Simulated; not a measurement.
The same germylene extrusion along the group C, Si, Ge, Sn.

Calculated with an electronic-structure code (gas phase, PBE0-D4/def2-TZVP geometries, no zero-point term in ΔE). CBS: MP2 limit from def2 TZ/QZ plus the TZ coupled-cluster correction, frozen cores. This one scheme is used for every species. Functionals use def2-TZVPP. Elements past krypton have def2 core potentials. For Ge, Sn outer-core shells are correlated without core-valence functions, which leaves a few kJ/mol of doubt a bond. Scalar relativity is left out up to krypton. Each species was taken in one conformer, which may not be the lowest.

```json
{"reaction": "`NC(N)(F)F` → `F[C]F` + `NN`", "RPA@PBE/def2-TZVPP (kJ/mol)": "388"}
{"reaction": "`N[Si](N)(F)F` → `F[Si]F` + `NN`", "RPA@PBE/def2-TZVPP (kJ/mol)": "443"}
{"reaction": "`[NH2][Ge]([NH2])([F])[F]` → `[F][Ge][F]` + `NN`", "RPA@PBE/def2-TZVPP (kJ/mol)": "261"}
{"reaction": "`[NH2][Sn]([NH2])([F])[F]` → `[F][Sn][F]` + `NN`", "RPA@PBE/def2-TZVPP (kJ/mol)": "131"}
```

(1) Give the CCSD(T)/CBS values in the same order. (Estimate.)

Largest T1 diagnostic: 0.017, for `F[C]F`.

Answers

(1) The calculation gave: 419, 482, 271, 146 kJ/mol.

Wall-clock times of runs on species here (3 to 9 atoms): PBE0-D4/def2-TZVPP single point (9 runs), 0.55 to 12 s each; PBE0-D4/def2-TZVP vibrational analysis (9 runs), 3.8 s to 6.4 min each. They ran on 2 to 4 threads of various AMD EPYC and Arm Neoverse processors (where recorded). Some hosts were shared, so the times are rough. The program was a development build.
